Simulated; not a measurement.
`BN[SiH2]C` → `B[NH]`• + `C[SiH2]`• at 500 K and 1 bar (homolysis of the N–Si bond).

Calculated with an electronic-structure code (gas phase, PBE0-D4/def2-TZVP geometries, no zero-point term in ΔE). CCSD(T)/CBS adds triple-zeta CCSD(T) − MP2 to the extrapolated MP2 energy (def2 sets, frozen cores). This one scheme is used for every species. Open shells (•) are unrestricted, without spin–orbit coupling. Each species was taken in one conformer, which may not be the lowest.

```
    species  CCSD(T)/CBS energy (Eh)  H − E (kJ/mol)  S (J/(mol·K))
`BN[SiH2]C`               -411.50828           288.8          398.4
   `B[NH]`•                -81.23832           105.7          282.3
 `C[SiH2]`•               -330.08288           162.8          306.0
```

H − E and S are ideal-gas, rigid-rotor, harmonic terms from PBE0-D4/def2-TZVP, for one conformer and one mirror image of each species, with the whole ground term of open shells counted as degenerate. 1 Eh = 2625.50 kJ/mol, R = 8.31446 J/(mol·K).

Q: By hand: ΔE, ΔH, ΔS and ΔG.

A: ΔE = (-81.23832) + (-330.08288) − (-411.50828) = 0.18708 Eh = 491.2 kJ/mol. Δ(H − E) = 105.7 + 162.8 − 288.8 = -20.3, so ΔH = 470.9 kJ/mol. ΔS = 282.3 + 306.0 − 398.4 = 189.9 J/(mol·K). ΔG = 470.9 − 500 × (189.9)/1000 = 375.9 kJ/mol.

Q: By hand: the equilibrium constant, and the temperature at which ΔG would vanish if ΔH and ΔS stayed fixed.

A: log₁₀ K = −ΔG/(RT ln 10) = -39.3. ΔG = 0 at ΔH/ΔS = 2480 K.

The number of gas molecules changes by +1, which sets the sign of ΔS. A doubt of 5 kJ/mol in ΔE shifts log₁₀ K by 0.5 here. Other conformers and mirror images would add mixing entropy, several J/(mol·K) or more a flexible species. Modes under 60 cm⁻¹, often nearly free rotors, make the harmonic entropy too high. These are equilibria of isolated gas molecules and say nothing of rates. Largest T1 diagnostic: 0.030 (customary marks: 0.02 for closed shells, 0.045 for open ones).

Wall-clock times of runs on species here (5 to 12 atoms): PBE0-D4/def2-TZVP relaxation (3 runs), 10 to 37 s each; PBE0-D4/def2-TZVP vibrational analysis (3 runs), 21 s to 3.8 min each. They ran on 2 threads (processor not recorded). The program was a development build.
